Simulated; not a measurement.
`F[C@H]1O[Si@H]1[GeH3]` + H₂Se → `[GeH3][SeH]` + `FC1O[SiH2]1` at 500 K and 1 bar (cleavage of the Ge–Si bond).

Program: an electronic-structure code. Geometries: PBE0-D4/def2-TZVP. ΔE: electronic, gas phase. CCSD(T)/CBS adds triple-zeta CCSD(T) − MP2 to the extrapolated MP2 energy (def2 sets, frozen cores). For Ge, Se outer-core shells are correlated without core-valence functions, which leaves a few kJ/mol of doubt a bond. Scalar relativity is left out up to krypton.

```tsv
species	CCSD(T)/CBS energy (Eh)	H − E (kJ/mol)	S (J/(mol·K))
`F[C@H]1O[Si@H]1[GeH3]`	-2581.18463	193.9	431.4
H₂Se	-2401.89790	53.1	237.8
`[GeH3][SeH]`	-4479.23116	112.4	340.9
`FC1O[SiH2]1`	-503.86425	135.4	328.1
```

H − E and S are ideal-gas, rigid-rotor, harmonic terms from PBE0-D4/def2-TZVP, for one conformer and one mirror image of each species. 1 Eh = 2625.50 kJ/mol, R = 8.31446 J/(mol·K).

Q: By hand: ΔE, ΔH, ΔS and ΔG.

A: ΔE = (-4479.23116) + (-503.86425) − (-2581.18463) − (-2401.89790) = -0.01288 Eh = -33.8 kJ/mol. Δ(H − E) = 112.4 + 135.4 − 193.9 − 53.1 = 0.8, so ΔH = -33.0 kJ/mol. ΔS = 340.9 + 328.1 − 431.4 − 237.8 = -0.2 J/(mol·K). ΔG = -33.0 − 500 × (-0.2)/1000 = -32.9 kJ/mol.

Q: By hand: the equilibrium constant, and the temperature at which ΔG would vanish if ΔH and ΔS stayed fixed.

A: log₁₀ K = −ΔG/(RT ln 10) = 3.4. ΔG = 0 at ΔH/ΔS = 165000 K, far beyond where these terms or the molecules hold.

The number of gas molecules stays the same, so ΔS is small and ΔH decides. A doubt of 5 kJ/mol in ΔE shifts log₁₀ K by 0.5 here. Other conformers and mirror images would add mixing entropy, several J/(mol·K) or more a flexible species. These are equilibria of isolated gas molecules and say nothing of rates. Largest T1 diagnostic: 0.015 (customary marks: 0.02 for closed shells, 0.045 for open ones).

Wall times of runs on species here (3 to 10 atoms): PBE0-D4/def2-TZVP relaxation (4 runs), 3.7 to 77 s each; PBE0-D4/def2-TZVP vibrational analysis (4 runs), 4.5 s to 3 min each. They ran on 2 to 4 threads of various AMD EPYC and Arm Neoverse processors (where recorded). Some hosts were shared with other jobs. The program was a development build.
